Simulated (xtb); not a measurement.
BF, charge +1, doublet, at a GFN2-xTB geometry (a state made from the parent by changing its charge; the spin is typed, not shown lowest); GFN2-xTB run with xtb.

Starting point, a job that works:

Here is a job for xtb.
```
$ xtb mol.xyz --gfn 2 --chrg 1 --uhf 1 --json

# file mol.xyz
2

B     -0.00000000    -0.00000000    -0.77001619
F      0.00000000     0.00000000     0.42778677
```

It converges to -5.30753 Eh.

Edit:
```diff
-B     -0.00000000    -0.00000000    -0.77001619
-F      0.00000000     0.00000000     0.42778677
+B    -0.00000000   -0.00000000   -1.45511971
+F     0.00000000    0.00000000    0.80839984
```

What happens when this is run?

Coordinates in bohr were typed where the program reads ångström. The run ends without an error, but with the wrong result: -5.05476 Eh against -5.30753 Eh for the correct input (158.6 kcal/mol). Signs: gap 0.81 eV in place of 3.67 eV; gradient norm 0.111 Eh/bohr in place of 0.000 Eh/bohr.

Edit:
```diff
-$ xtb mol.xyz --gfn 2 --chrg 1 --uhf 1 --json
+$ xtb mol.xyz --gfn 2 --chrg 1 --uhf 2 --json
```

What does the program do after this edit?

--uhf was given the multiplicity, not the number of unpaired electrons. The program accepts it and gives the same energy as the correct input, -5.30753 Eh, so here the slip does no harm.

Edit:
```diff
-$ xtb mol.xyz --gfn 2 --chrg 1 --uhf 1 --json
+$ xtb mol.xyz --gfn 2 --chrg 1 --uhf 1 --gnf2 --json
```

What happens when this is run?

An option is misspelt. The program ignores the option; the run is otherwise unchanged.

Edit:
```diff
-$ xtb mol.xyz --gfn 2 --chrg 1 --uhf 1 --json
+$ xtb mol.xyz --gfn 2 --chrg 2 --uhf 1 --json
```

What does the program do after this edit?

The charge was typed as 2. The run ends without an error, but with the wrong result: -4.20577 Eh against -5.30753 Eh for the correct input (691.4 kcal/mol). Signs: gap 3.39 eV in place of 3.67 eV; gradient norm 0.020 Eh/bohr in place of 0.000 Eh/bohr.
